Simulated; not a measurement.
The numbers below are computed, except where a source is named.
Isoelectronic series with 6 electrons, all held in the configuration [He] 2s2 2p2, which need not be the ground one along the series. Level of theory: scalar-relativistic Kohn-Sham, r2SCAN, spin-polarised, spherical densities, finite nucleus; open shells are filled with parallel spins first (spin-orbit coupling, left out, can overturn this in heavy ions); meta-GGA in the generalised Kohn-Sham scheme; Fermi nuclear charge, rms radius of each element as measured or else 0.836 A^(1/3) + 0.57 fm (a radial shooting solver on a logarithmic mesh with Libxc functionals). Total energies (hartree) and orbital eigenvalues (hartree):

| ion | E (hartree) | 2p up | 2s down | 2s up |
|---|---|---|---|---|
| C | -37.83398 | -0.23455 | -0.43906 | -0.57710 |
| Si8+ | -252.16573 | -12.12530 | -13.00395 | -13.48975 |
| Ti16+ | -661.41125 | -40.17150 | -41.88026 | -42.70399 |
| Zn24+ | -1269.80867 | -84.48554 | -87.42976 | -88.59682 |
| Sr32+ | -2083.93455 | -145.3291 | -150.3169 | -151.8366 |
| Pd40+ | -3113.00277 | -223.0661 | -231.4977 | -233.3825 |
| Xe48+ | -4369.40687 | -318.1618 | -332.2809 | -334.5471 |
| Sm56+ | -5869.5095 | -431.1881 | -454.4244 | -457.0920 |
| Yb64+ | -7634.8838 | -562.8289 | -600.2831 | -603.3769 |
| Pt72+ | -9694.1966 | -713.8896 | -773.0389 | -776.5894 |
| Rn80+ | -12085.5583 | -885.3091 | -977.0236 | -981.0681 |
| Pu88+ | -14861.7191 | -1078.172 | -1218.337 | -1222.922 |
| No96+ | -18098.5022 | -1293.725 | -1505.902 | -1511.082 |
| Ds104+ | -21901.5870 | -1533.406 | -1852.650 | -1858.489 |
| Og112+ | -26436.2819 | -1798.856 | -2279.013 | -2285.585 |

Cost: 15 timed runs behind this needed 0.06 to 0.09 s of wall time each (median 0.06 s), on one thread (processor not recorded).
